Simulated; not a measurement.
Input:

Input:
```yaml
crystal:
  periodic: [false, false, false]
  atoms:
    - {symbol: Tl, position_ang: [-0.00000000, -0.00000000, -0.45035874]}
    - {symbol: Cl, position_ang: [0.00000000, 0.00000000, 2.14582694]}
basis:
  gaussian:
    orbitals: def2-SVPD
magnetization: {spin_polarized: true, initial_magnetization: 2}
correlation: {method: ccsd_t, electrons: outside_noble_gas}
output: {forces: true}
```

### Question
Which total energy does the run end on?

### Answer
-631.01758 Eh (CCSD(T)/def2-SVPD). This is triplet TlCl on an unrestricted reference (⟨S²⟩ = 2.05), without spin–orbit coupling. It is an excited state: the molecule's ground state is a closed-shell singlet. The basis has 59 functions.
